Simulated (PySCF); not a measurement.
Cartesian coordinates in Å; atom numbers follow the order of the lines, from 1:
```xyz
25

In    0.1187    0.0349   -0.4592
O    -0.0677   -0.0384    1.9956
H    -0.5831   -0.8211    2.2277
H    -0.5996    0.7104    2.2928
C     2.2990   -0.0394   -0.5937
C     2.9088   -1.3446   -0.0969
H     2.6943    0.8189   -0.0247
H     2.5791    0.1462   -1.6453
H     4.0110   -1.3554   -0.1751
H     2.6650   -1.5323    0.9620
H     2.5398   -2.2144   -0.6652
C    -0.9652    1.9453   -0.5494
C    -0.2844    3.0999    0.1767
H    -1.9837    1.7790   -0.1560
H    -1.1049    2.1975   -1.6148
H    -0.8519    4.0456    0.1088
H    -0.1445    2.8985    1.2539
H     0.7218    3.3003   -0.2263
C    -1.0782   -1.8050   -0.6112
C    -2.4715   -1.6928   -0.0033
H    -0.5103   -2.6301   -0.1462
H    -1.1533   -2.0706   -1.6796
H    -3.0535   -2.6293   -0.0749
H    -2.4446   -1.4287    1.0700
H    -3.0684   -0.9055   -0.4926
```

Geometry: PBE0-D3(BJ)/def2-SVP; GIAO shifts from PySCF, gas phase, scalar relativity only through the core potential, averaged over equivalent atoms.

At PBE0/pcSseg-1 (def2-TZVP on In) (254 basis functions, 77 s wall time on 1 thread of an Arm Neoverse V2, shared host):
```
                             atoms  δ (ppm)
                                O2     14.3
                             H3/H4     1.61
H9/H10/H11/H16/H17/H18/H23/H24/H25     1.20
             H7/H8/H14/H15/H21/H22     0.45
                        C6/C13/C20     14.5
                        C5/C12/C19      3.7
```

δ = σ(ref) − σ, references computed at the same level: 17O (σref 334.56) against H2O; 1H (σref 31.27) and 13C (σref 184.41) against TMS.

What do these become at wB97X-D/pcSseg-1 (def2-TZVP on In)?

Results:


```tsv
atoms	δ at wB97X-D/pcSseg-1 (def2-TZVP on In)	change
O2	12.9	-1.4
H3/H4	1.70	+0.09
H9/H10/H11/H16/H17/H18/H23/H24/H25	1.16	-0.04
H7/H8/H14/H15/H21/H22	0.37	-0.08
C6/C13/C20	14.4	-0.1
C5/C12/C19	1.9	-1.8
```

Chemical shifts δ = σref − σ; H2O for 17O (σ = 333.19 ppm); 1H (σ = 31.38 ppm), 13C (σ = 184.54 ppm) vs TMS, all at this level.

The largest change is at C5/C12/C19 (carbon bonded to C, In, 2 H). Cost: 254 basis functions, 85 s wall time on 1 thread of an Arm Neoverse V2, shared host.

In is described by an effective core potential, so it has no shielding of its own here; spin–orbit effects on the atoms bonded to it, which can be large, are absent, and the values of these neighbours are rough. Experimental scales use liquid or dissolved standards, which lie at an offset from isolated H2O (liquid H2O: subtract about 36 ppm).
